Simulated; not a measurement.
PBE against PBE0 for C3H9SSi (SMILES C[Si](C)(C)[S]), multiplicity 2. Each level is taken at its own relaxed geometries (where no basis is named, def2-TZVP; DFT functionals carry a dispersion term only where D3 is named).

The structure compared is the lowest at PBE0 among those that both levels reach and that pass the checks made (modes over 15 cm⁻¹, clear bonding, no singlet with degenerate open orbitals and, where defined, T1 under 0.022 for singlets or 0.03 for open shells and <S²> within 0.1 of the pure value). Its geometry at PBE0:

```xyz
14

C     -0.4708     1.6554    -0.4670
Si     0.0947     0.0961     0.4121
C      1.6382    -0.5962    -0.3872
C     -1.2608    -1.1937     0.4184
S      0.5157     0.7491     2.4103
H     -0.7093     1.4094    -1.5066
H     -1.3653     2.0741    -0.0021
H      0.3094     2.4189    -0.4679
H      2.4341     0.1512    -0.4091
H      2.0083    -1.4664     0.1601
H      1.4298    -0.9099    -1.4147
H     -0.9600    -2.0777     0.9858
H     -1.4908    -1.5127    -0.6028
H     -2.1727    -0.7979     0.8703
```
Charge 0, spin multiplicity 2.

```
quantity                                 PBE   PBE0  PBE − PBE0
-------------------------------------  -----  -----  ----------
mean C–H bond (Å)                      1.100  1.093      +0.007
mean C–Si bond (Å)                     1.889  1.873      +0.016
mean S–Si bond (Å)                     2.143  2.144      -0.001
highest mode (cm⁻¹)                     3075   3149         -73
harmonic zero-point energy (kcal/mol)  68.05  70.07       -2.02
```

The ab initio and DFT runs are unrestricted. Only some starts were tried; other isomers or loose complexes may lie lower. Modes are matched by rank, not by symmetry. 

PBE0 is itself an approximate functional, so these are differences between two approximations. Differences are taken before rounding.
Like structures have the same bonds, angles within 12° and torsions within 30°; open shells and d-metal species must also agree within 0.045 Å and 12 % in the top mode, and such a diatomic may not be both longer by over 0.015 Å and stiffer by over 3 % at one level, to screen out the grossest mismatches of electronic state.
Bonds are judged by distance (1.2 times the sum of covalent radii, 1.32 for bridging hydrogen, 1.5 where pieces are held stiffly; atoms across a flat four-ring of two O, N, S or halogen bridges, and doubly bridged s-block atoms, are not joined).
